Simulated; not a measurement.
Reactions of `FC(F)(F)C(F)(F)Br`.

Isolated molecules relaxed with PBE0-D4/def2-TZVP; ΔE leaves out vibrations. CCSD(T)/CBS is the MP2 limit (def2-TZVPP, def2-QZVPP) plus CCSD(T) − MP2 in def2-TZVPP, frozen cores. This one scheme is used for every species. Functionals use def2-TZVPP. def2 core potentials past Kr. For Br, Sn outer-core shells are correlated without core-valence functions, which leaves a few kJ/mol of doubt a bond. Scalar relativity is left out up to krypton. One conformer a species, not always the lowest.

```
                                                            reaction  B97M-V (kJ/mol)  CCSD/CBS(def2) (kJ/mol)  CCSD(T)/def2-SVP (kJ/mol)
              `FC(F)(F)C(F)(F)Br` + HBr → `FC(F)(Br)C(F)(F)Br` + H–F               45                       33                         72
                `FC(F)(F)C(F)(F)Br` + HCl → `FC(F)(F)Cl` + `FC(F)Br`               24                       27                         34
         `FC(F)(F)C(F)(F)Br` + H–F → `FC(F)(F)Br` + trifluoromethane              -17                       -5                        -23
`FC(F)(F)C(F)(F)Br` + `[OH][SnH3]` → `FC(F)(F)[O][SnH3]` + `FC(F)Br`              -55                      -54                        -74
```

Task: Give the CCSD(T)/CBS values in the same order. (Estimate.)

Result: Computed: 27, 26, -2, -52 kJ/mol.

Largest T1 diagnostic: 0.014, for `[OH][SnH3]`.

Wall times of runs on species here (2 to 9 atoms): CCSD(T)/def2-SVP single point (11 runs), 0.1 to 14 s each on 2 to 4 threads, plus one NVIDIA H100 GPU for 2 of the runs; PBE0-D4/def2-TZVP vibrational analysis (11 runs), 1.2 s to 2.8 min each on 2 to 4 threads, plus one NVIDIA H100 GPU for 2 of the runs. They ran on various AMD EPYC and Arm Neoverse processors (where recorded). Some hosts and some GPUs were shared, and the program was a development build.
